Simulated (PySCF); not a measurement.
Precursor series Zn CH3-N(CH3)2. All species are isolated molecules in the gas phase. One relaxed conformer stands for each flexible species; it need not be the lowest.

The LUMO from two functionals at the same geometries (BP86-D3(BJ)/def2-SVP), both in PySCF: PBE-D3(BJ)/def2-TZVP and TPSSh-D3(BJ)/def2-TZVP. 

```tsv
species	TPSSh-D3(BJ)/def2-TZVP (eV)
0 of 2 CH3 replaced by N(CH3)2 ([Zn(CH3)2])	-0.09
1 of 2 CH3 replaced by N(CH3)2 ([Zn(CH3)(N(CH3)2)])	-0.28
2 of 2 CH3 replaced by N(CH3)2 ([Zn(N(CH3)2)2])	-0.58
```

**Question.** What does PBE-D3(BJ)/def2-TZVP give for each?

**Answer.** 
- 0 of 2 CH3 replaced by N(CH3)2 ([Zn(CH3)2]): -0.54
- 1 of 2 CH3 replaced by N(CH3)2 ([Zn(CH3)(N(CH3)2)]): -0.77
- 2 of 2 CH3 replaced by N(CH3)2 ([Zn(N(CH3)2)2]): -1.11
Over these rows, drawn at random from the members with no instability flagged (it was tested for open shells, ions and some series alone), PBE minus TPSSh-D3(BJ): mean -0.49 eV, from -0.54 eV to -0.44 eV.
